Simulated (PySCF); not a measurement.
Molecule: sum formula MoOCl3, charge 0, multiplicity 2. The spin state was set by rule; other spins were not relaxed. SMILES: [O]=[Mo]([Cl])([Cl])[Cl]
Geometry: optimised at B3LYP-D3(BJ)/def2-TZVP (unnamed code).

Dispersion corrections to the total energy (kcal/mol) from the dftd3 and dftd4 libraries through PySCF: D3(BJ) without and D4 with the three-body term, each with the damping fitted for the functional named.

```tsv
functional	D3(BJ)	D4
BLYP	-11.82	-11.05
HF	-39.41	-15.21
BHLYP	?	-8.01
BP86	?	-7.65
HSE06	-4.33	-4.36
B2GP-PLYP	-7.43	?
B2PLYP	-5.49	-3.69
```

Q: Some entries are withheld; supply them.

A: 
- BHLYP, D3(BJ): -9.26
- BP86, D3(BJ): -10.17
- B2GP-PLYP, D4: -2.33
